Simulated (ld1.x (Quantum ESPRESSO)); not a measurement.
**PBEsol PAW dataset for cerium, fully relativistic all-electron reference.**

The input file (ld1.x (Quantum ESPRESSO) 7.5):

```
&input
   title='Ce', zed=58., rel=2, dft='PBESOL', iswitch=3,
   config='[Xe] 4f1 5d1 6s0 6p0', rel_dist='average',
   nld=7, rlderiv=4.20, eminld=-6.0, emaxld=5.0, deld=0.02
 /
 &inputp
   pseudotype=3, lpaw=.true., tm=.true., lloc=-1, rcloc=2.05,
   nlcc=.true., new_core_ps=.true., rcore=1.75,
   which_augfun='PSQ', rmatch_augfun_nc=.true.,
   file_pseudopw='Ce.UPF', file_wfcaegen='ae.wfc', file_wfcncgen='nc.wfc', file_beta='beta', file_chi='chi', file_wfcusgen='us.wfc'
 /
8
5S  1  0   2.00   0.00  2.10  2.60  0.0
6S  2  0   0.00   0.00  2.10  2.60  0.0
5P  2  1   6.00   0.00  2.20  2.70  0.0
6P  3  1   0.00   0.00  2.20  2.70  0.0
5D  3  2   1.00   0.00  3.55  3.85  0.0
5D  3  2   0.00   1.35  3.55  3.85  0.0
4F  4  3   1.00   0.00  1.55  1.75  0.0
4F  4  3   0.00   0.65  1.55  1.75  0.0
 &test
   configts(1)='4f1 5s2 5p6 5d1 6s0 6p0'
 /
```

Command:

```bash
ld1.x < Ce.in > Ce.out
```

Resulting log (shortened: banner, matrices, multipoles, cross overlaps and the repeated all-electron block are left out):

```
[... start of the log left out ...]
     Speed at rcutus      0.170 a.u.,  v/c =  0.001243,  (v/c)^2 =  0.00000155

     Wfc 4F LC norm =  0.99965462 SC norm =  0.00034538 missing  0.00000000
     Speed at rcutus      0.839 a.u.,  v/c =  0.006123,  (v/c)^2 =  0.00003749

     Wfc 4F LC norm =  0.99965957 SC norm =  0.00034041 missing  0.00000002
     Speed at rcutus      0.851 a.u.,  v/c =  0.006208,  (v/c)^2 =  0.00003854
      Wfc-us  5S rcutus= 2.624  Estimated cut-off energy=     8.23 Ry
      Wfc-us  6S rcutus= 2.624  Estimated cut-off energy=    16.85 Ry
      Wfc-us  5P rcutus= 2.690  Estimated cut-off energy=    11.91 Ry
      Wfc-us  5P rcutus= 2.690  Estimated cut-off energy=    11.80 Ry
      Wfc-us  6P rcutus= 2.690  Estimated cut-off energy=    22.23 Ry
      Wfc-us  6P rcutus= 2.690  Estimated cut-off energy=    21.84 Ry
      Wfc-us  5D rcutus= 3.817  Estimated cut-off energy=     8.25 Ry
      Wfc-us  5D rcutus= 3.817  Estimated cut-off energy=     8.23 Ry
      Wfc-us  5D rcutus= 3.817  Estimated cut-off energy=     9.18 Ry
      Wfc-us  5D rcutus= 3.817  Estimated cut-off energy=     9.10 Ry
      Wfc-us  4F rcutus= 1.759  Estimated cut-off energy=    51.52 Ry
      Wfc-us  4F rcutus= 1.759  Estimated cut-off energy=    51.49 Ry
      Wfc-us  4F rcutus= 1.759  Estimated cut-off energy=    43.53 Ry
      Wfc-us  4F rcutus= 1.759  Estimated cut-off energy=    88.69 Ry

     Required augmentation: PSQ   radius:    3.850000
      Problem with multipole  9  2:  9  2 l3=  4     -0.0000108
      Problem with multipole  9  2: 10  2 l3=  4     -0.0000111
      Problem with multipole 10  2: 10  2 l3=  4     -0.0000117

     Q pseudized with Bessel functions
     Expected ecutrho=     258.2882 due to l1=  2   l2=  3

 %%%%%%%%%%%%%%%%%%%%%%%%%%%%%%%%%%%%%%%%%%%%%%%%%%%%%%%%%%%%%%%%%%%%%%%%%%%%%%
     Error in routine new_paw_hamiltonian (1):
     negative rho
 %%%%%%%%%%%%%%%%%%%%%%%%%%%%%%%%%%%%%%%%%%%%%%%%%%%%%%%%%%%%%%%%%%%%%%%%%%%%%%

     stopping ...
```

The run stopped because the spherical valence density built from the smooth waves and the augmentation charge turned negative at some radius.

The run took about 0.21 s on one core of a shared server CPU.
